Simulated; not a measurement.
All-electron atom: the tennessine ion Ts35+ in [Kr] 4d10 4f14 5s2 5p(1/2: 2, 3/2: 3) 5d10 5f(5/2: 5, 7/2: 0) (not the ground configuration). Calculated with a radial shooting solver on a logarithmic mesh with Libxc functionals: Dirac Kohn-Sham, BLYP, spin-unpolarised, spherical densities, finite nucleus; Fermi nuclear charge, rms radius 6.13 fm (estimated from 0.836 A^(1/3) + 0.57 fm).

Spin-orbit splittings of the eigenvalues, e(l+1/2) - e(l-1/2), with zeta = 2 splitting/(2l+1) and mean radii in bohr:

shell  occ.  splitting (eV)  zeta (eV)  <r> j=l-1/2  <r> j=l+1/2
2p        6           14030       9355      0.02800      0.04237
3p        6            3424       2283      0.09023       0.1158
3d       10           549.1      219.6      0.09840       0.1051
4p        6               ?          ?       0.2052       0.2507
4d       10           153.8      61.50       0.2412       0.2527
4f       14           46.38      13.25       0.2309       0.2362
5p        5           318.8      212.6       0.4082       0.4833
5d       10           47.61      19.04       0.4952       0.5136
5f        5           13.04      3.725       0.5320       0.5401

Estimate the 4p splitting.

Answer. 999.5 eV (zeta = 666.3 eV).

Run time: the run behind this took 0.21 s of wall time on one thread (processor not recorded).
